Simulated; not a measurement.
Md2+, 99 electrons, occupied as [Rn] 5f13.

All-electron calculation, non-relativistic Kohn-Sham, r2SCAN, spin-unpolarised, spherical densities, point nucleus; meta-GGA in the generalised Kohn-Sham scheme; relativity is left out, which matters for an element this heavy. Program: a radial shooting solver on a logarithmic mesh with Libxc functionals.

Energy parts (Ry):
part                        energy
total                  -64071.7414
kinetic                 64060.0050
electron-nucleus      -151989.6833
Hartree                 24875.2020
exchange-correlation    -1017.2652

Orbitals (lengths in bohr, moments of r in powers of bohr; <r^-3> diverges for s and p1/2; r(90%) holds 90 % of the orbital's charge):
orbital,occ.,eigenvalue (Ry),r(90%),<r^-3>,<r^2>
1s,2,-8971.576,0.0266,-,0.0002991
2s,2,-1588.619,0.0955,-,0.004559
2p,6,-1541.385,0.0847,37660,0.003340
3s,2,-413.7465,0.224,-,0.02706
3p,6,-390.2107,0.217,8715,0.02458
3d,10,-346.2808,0.194,1599,0.01845
4s,2,-110.1768,0.459,-,0.1173
4p,6,-98.89004,0.461,2364,0.1167
4d,10,-77.78398,0.462,403.3,0.1132
4f,14,-48.34661,0.451,109.2,0.1009
5s,2,-24.77622,0.918,-,0.4758
5p,6,-20.12709,0.957,597.3,0.5113
5d,10,-11.85737,1.06,87.53,0.6126
6s,2,-3.96791,2.15,-,2.528
6p,6,-2.71006,2.45,82.23,3.212
5f,13,-2.06390,1.57,13.79,1.189

The highest occupied level is 5f at -28.081 eV. Summed over all electrons, <r^2> = 53.83 bohr^2, which gives a Langevin (diamagnetic) susceptibility term of -42.6 x 10^-6 cm^3/mol. The density falls to 0.001 e/bohr^3 at r = 3.48 bohr. The electron density at the nucleus is 7.459e+05 e/bohr^3. Virial ratio -V/T = 2.00018.

The run behind this took 0.1 s on one thread (processor not recorded).
